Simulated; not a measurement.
Reactions of CH$_{4}$F$_{2}$SSn (`[CH3][Sn]([F])([F])[SH]`).

Calculated with an electronic-structure code (gas phase, PBE0-D4/def2-TZVP geometries, no zero-point term in ΔE). CCSD(T)/CBS is the MP2 limit (def2-TZVPP, def2-QZVPP) plus CCSD(T) − MP2 in def2-TZVPP, frozen cores. This one scheme is used for every species. Functionals use def2-TZVPP. Elements past krypton have def2 core potentials. For Br, Cd, Ge, Sn outer-core shells are correlated without core-valence functions, which leaves a few kJ/mol of doubt a bond. Scalar relativity is left out up to krypton. Each species was taken in one conformer, which may not be the lowest.

| reaction | ωB97M-V (kJ/mol) | CCSD/CBS(def2) (kJ/mol) | CCSD(T)/CBS(def2) (kJ/mol) |
| --- | --- | --- | --- |
| `[CH3][Sn]([F])([F])[SH]` + `C1=CN1` → `[CH3][SnH]([F])[SH]` + `FC1=CN1` | 150 | 166 | 164 |
| `[CH3][Sn]([F])([F])[SH]` + `N#CC(F)(F)F` → `[CH3][Sn]([F])([F])[C]#N` + `FC(F)(F)S` | 47 | 48 | 48 |
| `[CH3][Sn]([F])([F])[SH]` + `FC([SiH3])Cl` → `[CH3][Sn]([F])([F])[Cl]` + `FC([SiH3])S` | -43 | -44 | -43 |
| `[CH3][Sn]([F])([F])[SH]` + `C[O][Cd][NH2]` → `C[O][Sn]([CH3])([F])[SH]` + `[NH2][Cd][F]` | -11 | -14 | -14 |
| `[CH3][Sn]([F])([F])[SH]` + `[SiH3]C1O[SiH2]1` → `[CH3][Sn]([F])([F])[SiH3]` + `SC1O[SiH2]1` | 69 | 71 | 71 |
| `[CH3][Sn]([F])([F])[SH]` + `O[Si]Br` → `[CH3][Sn]([F])([F])[Br]` + `O[Si]S` | 14 | 10 | 10 |
| `[CH3][Sn]([F])([F])[SH]` + `[NH2][GeH]([F])[Cl]` → `[F][Sn]([F])([F])[SH]` + `[CH3][GeH]([NH2])[Cl]` | 34 | 31 | 30 |

Largest T1 diagnostic: 0.016, for `[NH2][Cd][F]`.

Wall-clock times of runs on species here (4 to 13 atoms): PBE0-D4/def2-TZVPP single point (22 runs), 0.85 to 11 s each on 2 to 4 threads, plus one NVIDIA H100 GPU for one of the runs; CCSD(T)/def2-QZVPP single point, 9 min on 2 threads. They ran on various AMD EPYC and Arm Neoverse processors (where recorded). Some hosts and some GPUs were shared, and the program was a development build.
